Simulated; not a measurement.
Dispersion coefficients C6 (hartree bohr^6) between ground-configuration atoms and ions, from the Casimir-Polder integral (3/pi) of alpha_A(iw) alpha_B(iw). All-electron calculation, scalar-relativistic Kohn-Sham, LDA (Slater exchange, Perdew-Wang correlation), spin-unpolarised, spherical densities, finite nucleus; Fermi nuclear charge, rms radius of each element as measured or else 0.836 A^(1/3) + 0.57 fm. Program: a radial shooting solver on a logarithmic mesh with Libxc functionals. Response by self-consistent Sternheimer equations with the Hartree and adiabatic LDA kernel, the relativistic mass of each level held fixed and spin-orbit coupling left out. For heavy and open-shell atoms this level of theory can miss by tens of per cent.

\begin{tabular}{lrrrrrr}
C6 & Ru+ & Zn & Db+ & Ga+ & Pd+ & Eu \\ \hline
Ru+ & 107.9 &  &  &  &  &  \\
Zn & 157.9 & 257.5 &  &  &  &  \\
Db+ & 210.9 & 326.0 & 423.8 &  &  &  \\
Ga+ & 93.71 & 144.2 & 188.0 & 83.53 &  &  \\
Pd+ & 90.08 & 127.5 & 173.2 & 77.06 & 75.94 &  \\
Eu & 429.6 & 764.5 & 925.2 & 404.7 & 337.7 & 2529 \\
\end{tabular}

Static polarisabilities (bohr^3): Ru+ ([Kr] 4d7) 16.79, Zn ([Ar] 3d10 4s2) 36.16, Db+ ([Rn] 5f14 6d2 7s2) 39.69, Ga+ ([Ar] 3d10 4s2) 16.70, Pd+ ([Kr] 4d9) 12.32, Eu ([Xe] 4f7 6s2) 163.7. The combination rule 2 Ca Cb / ((alpha_b/alpha_a) Ca + (alpha_a/alpha_b) Cb) gives 907.9 for Db+-Eu, against 925.2 from the integral.

Timing: 6 timed runs behind this took 0.4 to 3.8 s of wall time each (median 0.72 s), on one thread (processor not recorded).
